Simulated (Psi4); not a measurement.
ClSi, charge +1, singlet, at a GFN2-xTB geometry (a state made from the parent by changing its charge); BLYP/cc-pVDZ in Psi4.

The Psi4 input:
```
memory 2 GB

molecule {
1 1
  Si   -0.00000000   -0.00000000   -1.05277662
  Cl    0.00000000    0.00000000    0.86699251
symmetry c2
}

set basis cc-pvdz

energy('blyp')
print_variables()
```

It wrote (shortened):

```
   => Loading Basis Set <=

    Name: CC-PVDZ
    Role: ORBITAL
    Keyword: BASIS

         ---------------------------------------------------------
                                   SCF
               by Justin Turney, Rob Parrish, Andy Simmonett
                          and Daniel G. A. Smith
                              RKS Reference
         ---------------------------------------------------------

  ==> Geometry <==

    Molecular point group: c2
    Full point group: C_inf_v

    Geometry (in Angstrom), charge = 1, multiplicity = 1:

       Center              X                  Y                   Z               Mass
    ------------   -----------------  -----------------  -----------------  -----------------
         SI           0.000000000000     0.000000000000    -1.066507154663    27.976926534650
         CL           0.000000000000     0.000000000000     0.853261975337    34.968852682000

  Running in c2 symmetry.

  Rotational constants: A = ************  B =      0.29430  C =      0.29430 [cm^-1]
  Rotational constants: A = ************  B =   8822.75907  C =   8822.75907 [MHz]
  Nuclear repulsion =   65.603813589533047

  Charge       = 1
  Multiplicity = 1
  Electrons    = 30
  Nalpha       = 15
  Nbeta        = 15

  ==> Algorithm <==

  SCF Algorithm Type is DF.
  DIIS enabled.
  MOM disabled.
  Fractional occupation disabled.
  Guess Type is SAD.
  Energy threshold   = 1.00e-06
  Density threshold  = 1.00e-06
  Integral threshold = 1.00e-12

  ==> Primary Basis <==

  Basis Set: CC-PVDZ
    Blend: CC-PVDZ
    Number of shells: 16
    Number of basis functions: 36
    Number of Cartesian functions: 38
    Spherical Harmonics?: true
    Max angular momentum: 2

  ==> DFT Potential <==

   => LibXC <=

    Version 7.1.2
    S. Lehtola, C. Steigemann, M. J. T. Oliveira, and M. A. L. Marques,  SoftwareX 7, 1–5 (2018) (10.1016/j.softx.2017.11.002)

   => Composite Functional: BLYP <=

    BLYP GGA Exchange-Correlation Functional

    P.J. Stephens et. al., J. Phys. Chem., 98, 11623-11627, 1994
    B. Miehlich et. al., Chem. Phys. Lett., 157(3), 200-206 1989

    Deriv               =              1
    GGA                 =           TRUE
    Meta                =          FALSE

    Exchange Hybrid     =          FALSE
    MP2 Hybrid          =          FALSE

   => Exchange Functionals <=

    1.0000     XC_GGA_X_B88

   => Correlation Functionals <=

    1.0000     XC_GGA_C_LYP

   => LibXC Density Thresholds  <==

[...]
   @DF-RKS iter   2:  -749.34091536579274    4.29871e-02   1.16415e-02 ADIIS/DIIS
   @DF-RKS iter   3:  -749.39412946980019   -5.32141e-02   2.87829e-03 ADIIS/DIIS
   @DF-RKS iter   4:  -749.39824893799005   -4.11947e-03   4.67550e-04 ADIIS/DIIS
   @DF-RKS iter   5:  -749.39833898947813   -9.00515e-05   8.79802e-05 DIIS
   @DF-RKS iter   6:  -749.39834362070872   -4.63123e-06   6.24250e-06 DIIS
   @DF-RKS iter   7:  -749.39834363884597   -1.81373e-08   4.02726e-07 DIIS
  Energy and wave function converged.

  ==> Post-Iterations <==

   Electrons on quadrature grid:
      Ntotal   =   29.9999987491 ; deviation = -1.251e-06

    Orbital Energies [Eh]
    ---------------------

    Doubly Occupied:

[...]
    Virtual:

[...]
    Final Occupation by Irrep:
              A     B
    DOCC [     9,    6 ]
    NA   [     9,    6 ]
    NB   [     9,    6 ]

  @DF-RKS Final Energy:  -749.39834363884597

   => Energetics <=

    Nuclear Repulsion Energy =             65.6038135895330470
    One-Electron Energy =               -1157.9627125910706127
    Two-Electron Energy =                 391.8141616175319086
    DFT Exchange-Correlation Energy =     -48.8536062548402583
    Empirical Dispersion Energy =           0.0000000000000000
    VV10 Nonlocal Energy =                  0.0000000000000000
    Total Energy =                       -749.3983436388459722

Computation Completed

Properties will be evaluated at   0.000000,   0.000000,   0.000000 [a0]

Properties computed using the SCF density matrix

 Multipole Moments:

 ------------------------------------------------------------------------------------
     Multipole            Electronic (a.u.)      Nuclear  (a.u.)        Total (a.u.)
 ------------------------------------------------------------------------------------

 L = 1.  Multiply by 2.5417464519 to convert [e a0] to [Debye]
 Dipole X            :          0.0000000            0.0000000            0.0000000
 Dipole Y            :          0.0000000            0.0000000            0.0000000
 Dipole Z            :         -0.3684608           -0.8043555           -1.1728163
 Magnitude           :                                                    1.1728163

 ------------------------------------------------------------------------------------

  Variable Map:
  ----------------------------------------------------------------------------
[...]
  Array Variable Map:
  ----------------------------------------------------------------------------
[...]
[...]
```
